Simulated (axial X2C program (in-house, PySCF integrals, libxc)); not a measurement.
# Outer orbitals of NbAt⁻ at 2.975 Å, TPSSh

All values were computed with an axial X2C code built on PySCF integrals. Spin-free means the one-electron spin-free X2C Hamiltonian; two-component (2c) means X2C with spin–orbit coupling and atomic mean-field two-electron Coulomb and Gaunt terms, so the difference of the two also holds small scalar two-electron terms. Basis: At dyall-av2z [11s13p10d5f], Nb dyall-av2z [10s11p8d2f] (cores contracted in-house); Gaussian nuclei, density fitting, unrestricted open shells. Masses: At 209.987 u, Nb 92.906 u.

The distance is close to the 2c PBE0 minimum; the highest filled and lowest empty levels are listed.

Spin-free orbitals, state M_S = 5/2, Λ = 0 (beyond evenly filled blocks: σα, π+α, π-α, δ+α, δ-α) (Löwdin shares):

| symmetry | occupied | ε (eV) | atomic character |
| --- | --- | --- | --- |
| σα | yes | -31.87 | 99% Nb p |
| π-α | yes | -31.67 | 100% Nb p |
| π+α | yes | -31.67 | 100% Nb p |
| σβ | yes | -29.77 | 99% Nb p |
| π+β | yes | -28.96 | 100% Nb p |
| π-β | yes | -28.96 | 100% Nb p |
| σα | yes | -14.55 | 85% At s, 6% Nb d, 5% Nb p |
| σβ | yes | -14.54 | 85% At s, 6% Nb d, 5% Nb p |
| σα | yes | -2.91 | 77% At p, 11% Nb s, 8% Nb d |
| σβ | yes | -2.69 | 81% At p, 7% Nb d, 6% Nb s |
| π+α | yes | -2.11 | 83% At p, 12% Nb d, 2% Nb f |
| π-α | yes | -2.11 | 83% At p, 12% Nb d, 2% Nb f |
| π+β | yes | -1.99 | 89% At p, 6% Nb d, 3% Nb f |
| π-β | yes | -1.99 | 89% At p, 6% Nb d, 3% Nb f |
| σα | yes | -0.10 | 64% Nb s, 14% Nb d, 11% Nb p |
| π+α | yes | 0.38 | 86% Nb d, 7% At p, 4% Nb p |
| π-α | yes | 0.38 | 86% Nb d, 7% At p, 4% Nb p |
| δ+α | yes | 0.60 | 100% Nb d |
| δ-α | yes | 0.60 | 100% Nb d |
| σβ | no | 1.76 | 78% Nb s, 11% Nb p, 5% At s |
| σα | no | 1.79 | 59% Nb p, 24% Nb d, 14% Nb s |
| π+α | no | 1.94 | 96% Nb p, 2% Nb d |
| π-α | no | 1.94 | 96% Nb p, 2% Nb d |

The highest filled level is positive, so this functional does not bind it, and the empty levels of an anion are set by the basis.

Spinors with spin–orbit coupling (state Ω = 5/2):

```csv
ω,occupied,ε (eV),atomic character,λ mixture
1/2,yes,-32.18,99% Nb p,"88% σ, 12% π"
3/2,yes,-30.96,100% Nb p,100% π
-1/2,yes,-29.40,99% Nb p,"90% σ, 10% π"
1/2,yes,-29.24,100% Nb p,"88% π, 12% σ"
-3/2,yes,-28.23,100% Nb p,100% π
1/2,yes,-14.60,"85% At s, 6% Nb d, 5% Nb p",100% σ
-1/2,yes,-14.59,"85% At s, 6% Nb d, 5% Nb p",100% σ
1/2,yes,-4.27,"88% At p, 5% Nb d, 3% Nb s","51% π, 49% σ"
-1/2,yes,-4.24,"89% At p, 5% Nb d, 2% Nb p","56% π, 44% σ"
1/2,yes,-1.95,"78% At p, 10% Nb s, 7% Nb d","53% σ, 47% π"
-1/2,yes,-1.83,"79% At p, 11% Nb d, 5% Nb s","56% σ, 44% π"
3/2,yes,-1.49,"77% At p, 18% Nb d, 3% Nb p",100% π
-3/2,yes,-1.31,"87% At p, 7% Nb d, 3% Nb f",100% π
1/2,yes,-0.07,"62% Nb s, 16% Nb d, 10% Nb p","99% σ, 1% π"
-1/2,yes,0.32,"89% Nb d, 5% At p, 3% Nb p","98% π, 2% σ"
3/2,yes,0.49,"80% Nb d, 11% At p, 6% Nb p",100% π
-3/2,yes,0.56,100% Nb d,100% δ
5/2,yes,0.67,100% Nb d,100% δ
-1/2,no,1.61,"75% Nb s, 15% Nb p, 4% At s","98% σ, 2% π"
1/2,no,1.80,"61% Nb p, 23% Nb d, 14% Nb s",100% σ
-1/2,no,1.93,96% Nb p,"99% π, 1% σ"
3/2,no,1.95,"96% Nb p, 2% Nb d",100% π
```

The highest filled level is positive, so this functional does not bind it, and the empty levels of an anion are set by the basis.

(1) How does the gap between the highest filled and lowest empty level change from the spin-free to the 2c table?

Mulliken charges and populations of the two-component result (they depend on the basis, above all on diffuse functions):

At -0.42 e (s 11.95 p 29.47 d 30.01 f 14.00), Nb -0.58 e (s 9.00 p 18.28 d 14.26 f 0.03). ⟨Lz⟩ = 0.01 ħ and ⟨Sz⟩ = 2.49 ħ (-0.02 and 2.52 on the two atoms), which add up to Ω.

The state is one determinant whose occupation by symmetry is held fixed; it was picked as the lowest of a PBE0 search that is not exhaustive. Density functionals use the spin component along the axis (collinear). PBE0 can misorder states that lie within some tenths of an eV, so this need not be the ground state of the molecule. The nearest other spin-free determinant of the search, M_S = 5/2, Λ = 1, lies 0.27 eV up at the distance of the search. With several unpaired electrons one determinant need not be a pure state. The highest occupied level of some functionals is positive through self-interaction error; at Hartree–Fock it is bound. This is the top spin component of a Σ state; components of lower Ω are not single determinants and can lie lower.

Answers

(1) From 1.16 to 0.94 eV at TPSSh, a change of -0.22 eV.

Timing: 3 timed runs behind this (inputs of 2 atoms) took 24 s to 2 min of wall time each, on one thread of Arm Neoverse N1. The hosts were shared, so the times are rough.
